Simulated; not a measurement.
Computed with an electronic-structure code on PBE0-D4/def2-TZVP structures; ΔE is electronic, products minus reactants. CCSD(T)/CBS is the MP2 limit (def2-TZVPP, def2-QZVPP) plus CCSD(T) − MP2 in def2-TZVPP, frozen cores. This one scheme is used for every species. DFT in def2-TZVPP. One conformer a species, not always the lowest.

Consider the ligand exchange at the Si–N bond: `OC(F)=C=N[SiH3]` + `COB(O)S` → `COB(S)O[SiH3]` + `N=C=C(O)F`.

`OC(F)=C=N[SiH3]`:

Cartesian coordinates in Å:
```
O 0.612 1.625 2.034
C 0.596 1.538 0.692
F 0.539 2.713 0.036
C 0.530 0.408 0.028
N 0.538 -0.645 -0.580
Si -0.821 -1.658 -1.035
H 1.496 1.870 2.336
H -2.124 -1.094 -0.595
H -0.588 -2.978 -0.406
H -0.779 -1.778 -2.511
```

`COB(O)S`:

Z-matrix (Å, degrees):
```
C
O 1 1.412
H 1 1.089 2 107.7
H 1 1.094 2 111.1 3 -119.3
H 1 1.094 2 111.1 3 119.3
B 2 1.358 1 122.2 3 -179.8
S 6 1.826 2 121.2 1 0.0
O 6 1.360 2 119.4 1 -180.0
H 7 1.341 6 94.3 2 180.0
H 8 0.962 6 111.4 2 0.0
```

`COB(S)O[SiH3]`:

Z-matrix (Å, degrees):
```
C
O 1 1.415
H 1 1.092 2 108.6
H 1 1.091 2 111.8 3 -120.8
H 1 1.092 2 108.8 3 118.3
B 2 1.352 1 122.4 3 123.8
O 6 1.361 2 121.7 1 0.0
S 6 1.829 2 118.3 1 179.9
Si 7 1.649 6 136.5 2 -175.8
H 8 1.341 6 94.7 2 1.5
H 9 1.485 7 110.5 6 -29.8
H 9 1.484 7 109.3 6 91.2
H 9 1.482 7 107.1 6 -149.9
```

`N=C=C(O)F`:

```xyz
7

N     1.180   -0.252    1.506
C     0.495    0.022    0.528
C    -0.184    0.186   -0.578
O    -1.425   -0.287   -0.781
F     0.294    0.968   -1.560
H     1.038    0.372    2.304
H    -1.398   -1.010   -1.420
```

```json
{"level": "PBE-D4", "ΔE (kJ/mol)": "-30.8"}
{"level": "ωB97M-V", "ΔE (kJ/mol)": "-36.6"}
{"level": "B2PLYP", "ΔE (kJ/mol)": "-35.4"}
{"level": "r2SCAN", "ΔE (kJ/mol)": "-34.7"}
```

Task: What does CCSD(T)/CBS give? (Estimate.)

Result: the program gave: -37.8 kJ/mol. The listed levels differ from it by 7.0, 1.2, 2.4, 3.1 kJ/mol.

Largest T1 diagnostic among the species: 0.014.

In def2-TZVPP, CCSD(T) changes the Hartree–Fock value by +3.9 kJ/mol (the triples alone add +1.1 kJ/mol) and MP2 changes it by +9.0 kJ/mol.

CCSD(T)/CBS has its own doubt, a few kJ/mol and more with outer-core shells, so smaller differences from it don't rank the levels.

Wall times of runs on species here (7 to 13 atoms): PBE-D4/def2-TZVPP single point (4 runs), 2 to 3.7 s each on 2 to 4 threads, plus one NVIDIA H100 GPU for one of the runs; wB97M-V/def2-TZVPP single point (4 runs), 8 to 18 s each on 2 to 4 threads, plus one NVIDIA H100 GPU for one of the runs; CCSD(T)/def2-QZVPP single point, 25 s on one NVIDIA H100 GPU, with 2 threads; PBE0-D4/def2-TZVP vibrational analysis, 87 s on 2 threads. They ran on various AMD EPYC and Arm Neoverse processors. The hosts and some GPUs were shared with other jobs. The program was a development build.
